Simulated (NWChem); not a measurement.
Species: InH₄OF; SMILES of its parts O.[F][InH2]

```xyz
7

In     0.0463     0.4953    -0.0046
H      0.2295     1.0969    -1.6087
H      0.3185     0.9900     1.6306
F     -1.3716    -1.0204     0.0017
O      1.0205    -1.6698    -0.0708
H      0.0189    -1.8547    -0.0497
H      1.3435    -1.9613     0.8035
```
Atoms are numbered in this order, from 1.

Computed with NWChem. Medium grid unless said otherwise, to which SCAN and Minnesota functionals are sensitive. Structure relaxed at the PBE-D3(BJ)/def2-SVP level. def2 effective core potentials on In; no spin-orbit coupling.

Task: Order these by “dipole (D)”, lowest first: BHandHLYP/def2-TZVP; PBE/def2-TZVP; N12/def2-TZVP.

Result: PBE/def2-TZVP (2.47), N12/def2-TZVP (2.60), BHandHLYP/def2-TZVP (2.73)
